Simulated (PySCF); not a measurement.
HFI2Si, singlet, geometry from GFN2-xTB (all electrons, no relativity); CASSCF(6,4)/STO-3G (PySCF).

This input is right and runs as meant.

Input for PySCF:
```python
from pyscf import gto, scf, mcscf
import numpy

mol = gto.M(
    atom='''
Si   -0.012505    1.017769    0.309030
F    -0.076578    2.107337   -0.850675
I    -2.004763   -0.375151    0.085157
I     2.020807   -0.284124   -0.051732
H     0.013937    1.726776    1.558099
''',
    basis='sto-3g',
    charge=0,
    spin=0,
    verbose=4,
)

mf = scf.RHF(mol)
mf.kernel()
mc = mcscf.CASSCF(mf, 4, 6)
mc.fix_spin_(ss=0.0)
mc.kernel()
occ = numpy.linalg.eigvalsh(mc.fcisolver.make_rdm1(mc.ci, mc.ncas, mc.nelecas))[::-1]
ss = mc.fcisolver.spin_square(mc.ci, mc.ncas, mc.nelecas)[0]
print('natural occupations', occ.round(4), ' <S^2>', round(ss, 4))
```

It converges to -14085.72879 Eh.

Edit:
```diff
 mf.kernel()
-mc = mcscf.CASSCF(mf, 4, 6)
+mc = mcscf.CASSCF(mf, 4, 7)
 mc.fix_spin_(ss=0.0)
```

Question: What happens when this is run?

Answer: The active electrons leave an odd number for the core. The run stops with an error: `AssertionError`.

Edit:
```diff
 mc.fix_spin_(ss=0.0)
+mc.max_cycle_macro = 1
 mc.kernel()
```

Question: What happens when this is run?

Answer: max_cycle_macro is too small. The run doesn't converge: `1-step CASSCF not converged,   1 macro ( 21 JK   4 micro) steps`.

Edit:
```diff
 mf.kernel()
-mc = mcscf.CASSCF(mf, 4, 6)
+mc = mcscf.CASSCF(mf, 6, 4)
 mc.fix_spin_(ss=0.0)
```

Question: Predict the outcome of the edited job.

Answer: The numbers of orbitals and electrons are swapped; PySCF takes orbitals first. The run ends without an error, but with the wrong result: -14085.74544 Eh against -14085.72879 Eh for the correct input (-10.45 kcal/mol).
